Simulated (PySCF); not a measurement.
A survey of 33S NMR shifts

Level of theory: PBE0/pcSseg-1 with gauge-including orbitals, geometry from GFN2-xTB, in PySCF 2.14 (no solvent model, single conformer, rapidly exchanging positions averaged, relativity neglected).

Shieldings were converted by a linear fit to measured shifts: 33S: δ = 158.28 − 0.937σ (rms 33.3 ppm, 20 shifts vs sulfate, solution or neat liquid). Occasional misses reach two or three times the rms, and more in compound classes unlike the fitted ones.

(1) Give the 33S shifts of `CO/C=C/[Si@@H]1OCCS1`, `CN(C)C(=S)C(Cl)Cl`, `C=C1[C@@H](O)[C@H]([SiH3])C[S@]1=O`, `SS`.

(2) Order these by 33S shift, lowest first.
A. C=C(Cl)[SiH2][C@H]1CS1
B. C=C1[Si@@H](O)[C@H](C)C[S@]1=O
C. O=S(=O)(O)C(F)(F)F
D. OC/C=C/[Si@H]1OCCS1
E. C=C(OC)[SiH2]OC(C)=S
F. C#C[C@@H](C)S[SiH2]Cl

## Answers

(1) 
| compound | environment | δ (ppm) |
| --- | --- | --- |
| CO/C=C/[Si@@H]1OCCS1 | sulfur bonded to C, Si, in a 5-membered ring | -443 |
| CN(C)C(=S)C(Cl)Cl | thione sulfur | 46 |
| C=C1[C@@H](O)[C@H]([SiH3])C[S@]1=O | sulfoxide sulfur | 28 |
| SS | sulfur bonded to S, H (×2) | -421 |

(2) A (-558 ppm, sulfide sulfur), D (-449 ppm, sulfur bonded to C, Si, in a 5-membered ring), F (-333 ppm, sulfur bonded to C, Si), C (-39 ppm, sulfonyl sulfur), B (26 ppm, sulfoxide sulfur), E (152 ppm, thione sulfur).

Timing: 10 timed runs behind this (PBE0/pcSseg-1 NMR shielding; inputs of 4 to 19 atoms) took 1.6 to 95 s of wall time each (median 62 s), on one thread of various Arm Neoverse and Intel Xeon processors (where recorded). Some hosts were shared, so the times are rough.
